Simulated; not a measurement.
Results of a calculation; reference values are marked as such.
Species: Sg VI. Configuration: [Rn] 5f14 6d1. Level of theory: Dirac Kohn-Sham, LDA (Slater exchange, Perdew-Wang correlation), spin-unpolarised, spherical densities, point nucleus; open shells fill j = l - 1/2 first (a radial shooting solver on a logarithmic mesh with Libxc functionals).

Normalised radial functions P(r) = r R(r) (large component), r in bohr:

r           5d5/2    6p1/2
0.001812   0.0002   0.0473
0.002859   0.0006   0.0689
0.004475   0.0022   0.1006
0.007004   0.0073   0.1448
0.01096    0.0232   0.1966
0.01716    0.0688   0.2288
0.02685    0.1803   0.1769
0.04203    0.3880  -0.0274
0.06632    0.5938  -0.2856
0.1038     0.3931  -0.1724
0.1625    -0.4346   0.3486
0.2543    -0.7718   0.1754
0.398      0.4933  -0.5952
0.6229     1.4373   0.0707
0.975      0.7772   1.0862
1.538      0.1294   0.7299
2.408      0.0055   0.1464
3.768      0.0000   0.0064
5.898      0.0000   0.0000

5d5/2: eigenvalue -237.93 eV, 2 radial nodes at r = 0.132, 0.347 bohr, <r> = 0.674 bohr, 90 % of the charge inside 0.976 bohr. 6p1/2: eigenvalue -114.34 eV, 4 radial nodes at r = 0.0402, 0.121, 0.279, 0.608 bohr, <r> = 1.17 bohr, 90 % of the charge inside 1.66 bohr.

Cost: the calculation behind this needed 0.19 s of wall time on one thread (processor not recorded).
